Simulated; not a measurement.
Species: At24+. Configuration: [Kr] 4d10 4f14 5s1. All-electron calculation, Dirac Kohn-Sham, LB94 model potential, spin-unpolarised, spherical densities, finite nucleus; Fermi nuclear charge, rms radius 5.5391 fm. Program: a radial shooting solver on a logarithmic mesh with Libxc functionals.

Normalised radial functions P(r) = r R(r) (large component), r in bohr:

| r | 4p1/2 | 4f7/2 | 5s1/2 |
|---|---|---|---|
| 0.0005925 | 0.0204 | 0.0000 | 0.0868 |
| 0.0007715 | 0.0262 | 0.0000 | 0.1049 |
| 0.0009966 | 0.0336 | 0.0000 | 0.1255 |
| 0.001298 | 0.0436 | 0.0000 | 0.1497 |
| 0.001676 | 0.0566 | 0.0000 | 0.1758 |
| 0.002183 | 0.0747 | 0.0000 | 0.2049 |
| 0.002842 | 0.0996 | 0.0000 | 0.2344 |
| 0.003672 | 0.1324 | 0.0000 | 0.2607 |
| 0.004781 | 0.1784 | 0.0000 | 0.2811 |
| 0.006176 | 0.2384 | 0.0000 | 0.2878 |
| 0.008042 | 0.3197 | 0.0001 | 0.2725 |
| 0.01047 | 0.4226 | 0.0002 | 0.2241 |
| 0.01353 | 0.5406 | 0.0006 | 0.1363 |
| 0.01761 | 0.6683 | 0.0017 | 0.0005 |
| 0.02275 | 0.7701 | 0.0041 | -0.1646 |
| 0.02963 | 0.8014 | 0.0103 | -0.3336 |
| 0.03858 | 0.6865 | 0.0247 | -0.4349 |
| 0.04983 | 0.3725 | 0.0553 | -0.3883 |
| 0.06489 | -0.1630 | 0.1200 | -0.1380 |
| 0.08382 | -0.7561 | 0.2380 | 0.2493 |
| 0.1091 | -1.1366 | 0.4447 | 0.5815 |
| 0.1421 | -0.9197 | 0.7524 | 0.5376 |
| 0.1836 | -0.0360 | 1.1177 | 0.0151 |
| 0.239 | 1.1583 | 1.4630 | -0.6802 |
| 0.3088 | 1.8827 | 1.6325 | -0.8592 |
| 0.4021 | 1.7707 | 1.5390 | -0.1765 |
| 0.5236 | 1.0805 | 1.1880 | 0.9099 |
| 0.6763 | 0.4375 | 0.7295 | 1.4656 |
| 0.8806 | 0.1026 | 0.3191 | 1.1562 |
| 1.138 | 0.0134 | 0.0938 | 0.5147 |
| 1.481 | 0.0007 | 0.0149 | 0.1153 |
| 1.929 | 0.0000 | 0.0011 | 0.0114 |

4p1/2: eigenvalue -1477.9 eV, 2 radial nodes at r = 0.0604, 0.185 bohr, <r> = 0.361 bohr, 90 % of the charge inside 0.523 bohr. 4f7/2: eigenvalue -798.86 eV, 0 radial nodes, <r> = 0.402 bohr, 90 % of the charge inside 0.623 bohr. 5s1/2: eigenvalue -745.80 eV, 4 radial nodes at r = 0.0176, 0.0715, 0.185, 0.420 bohr, <r> = 0.711 bohr, 90 % of the charge inside 0.991 bohr.

The calculation behind this took 0.21 s of wall time on one thread (processor not recorded).
